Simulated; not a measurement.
Caution, from a PySCF single point (PBE0-D3(BJ)/def2-TZVP) at this geometry: the restricted solution is unstable towards spin-unrestricted or complex orbitals, so a lower solution exists and this singlet may not be the ground state. This singlet is an excited state, 0.57 eV above the relaxed triplet at the level B3LYP/cc-pVTZ // PBE0-D3(BJ)/def2-TZVP (unnamed code).

A geometry relaxed with PBE0-D3(BJ)/def2-TZVP (unnamed code), charge 0, multiplicity 1:

```xyz
7

N      1.7338    -0.3567     0.0729
Si    -0.9785     0.1604    -0.0161
C      0.5811    -0.7926     0.4345
C      2.8555    -0.0316    -0.2199
H     -1.7824    -0.8294    -0.7754
H     -1.6086     0.4345     1.2993
H     -0.8010     1.4155    -0.7954
```

Question: Write the SMILES of this molecule.

Answer: `[C-]#[N+][C][SiH3]`
